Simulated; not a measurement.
```yaml
crystal:
  periodic: [false, false, false]
  atoms:
    - {symbol: Ga, position_ang: [0.684558, 2.475596, 0.102106]}
    - {symbol: Ga, position_ang: [-1.575125, -2.018693, 0.226901]}
    - {symbol: Sb, position_ang: [0.890567, -0.456904, -0.329008]}
basis:
  gaussian: {orbitals: def2-TZVP, initial_orbitals: start.molden}
total_charge: 1
hamiltonian: {xc: pbe}
correlation: {method: rpa}
scf: {omitted_lower_state_checks: [starts]}
```

The file start.molden holds the orbitals of an earlier run on this structure, at another level or in another basis.

```sh
$ dft run in.yaml --threads 4 --pin off --events-out ev --progress --plain --max-ram 3916MiB
```

Shortened log:

```
Functional definition: PBE
  name "PBE"
  cite "Perdew, Burke & Ernzerhof, Phys. Rev. Lett. 77, 3865 (1996) doi:10.1103/PhysRevLett.77.3865"
  parent pbe
  parameter kappa = 0.804
  parameter beta = 0.06672455060314922
  exchange = pbe_x(kappa = kappa, mu = beta*pi^2/3)
  correlation = pbe_c(beta = beta)
these checks for a lower state are left out or cut short: starts
1105 factors; integrals over basis functions are off by at most 7.9e-4 eV
mean field evaluation 1: about -111270.5522 eV, gradient 1.1e1 eV
mean field evaluation 2: about -111270.6741 eV, gradient 1.6e-1 eV
mean field evaluation 4: about -111270.6693 eV, gradient 1.0e-3 eV
mean field evaluation 8: about -111270.6693 eV, gradient 1.5e-6 eV
mean field -111270.66932270 eV, -4089.1216756407 hartree, gradient 1.9e-6 eV, S^2 0.000000; 0 other end points of the search recorded, 0 dependent functions left out; unrestricted orbitals would lower it
mean field evaluation 16: about -111173.4457 eV, gradient 2.4e0 eV
mean field evaluation 32: about -111174.1270 eV, gradient 1.1e-1 eV
22 core orbitals not correlated: weight in the atoms' cores, before any rotation towards them, 1.000 or more for the frozen orbitals, at most 0.000 for the correlated occupied ones
reference -111171.52629498 eV, -4085.4782365735 hartree; 20, 20 occupied and 104, 104 virtual orbitals, 1105 factors
Error: the energy between an occupied orbital and the lowest state that it is excited into in its spin channel is -0.4861 eV and must be positive: a state without a gap has no random-phase energy
```

Can the result of this run be used?

No. The run stopped with an error. The reference has no gap: an occupied orbital lies above an empty one, and the correlation energy can't be formed.

The calculation behind this (3 atoms in its input) lasted 7.5 s of wall time on 4 threads of Arm Neoverse V2. The host was shared, so the time is rough. The program was a development build.
